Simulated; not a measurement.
Question: Neutral nobelium, [Rn] 5f14 7s2. Calculated with a radial shooting solver on a logarithmic mesh with Libxc functionals: non-relativistic Kohn-Sham, r2SCAN, spin-polarised, spherical densities, point nucleus; meta-GGA in the generalised Kohn-Sham scheme. Every spin shell is full or empty, so the densities are truly spherical. Functionals are evaluated on that one density, not self-consistently. Rank these exchange functionals by their error against the exact value of the orbitals, and give that value: LDA, B88, PBE, revPBE, RPBE, PW86, WC, SOGGA, B86b, APBE, SCAN, r2SCAN, Tao-Mo, TASK, MVS.

Answer: Exact: -511.803 hartree. From best to worst, with 100 (|E| - |E exact|)/|E exact| (equal figures are ties): B86b +0.01, SCAN +0.02, MVS +0.06, B88 +0.08, RPBE -0.20, r2SCAN -0.21, revPBE -0.23, APBE +0.23, PBE -0.30, PW86 -0.43, WC -0.53, Tao-Mo -0.79, SOGGA -1.60, TASK -1.64, LDA -3.37.

The run behind this needed 0.35 s (wall time) on one thread (processor not recorded).
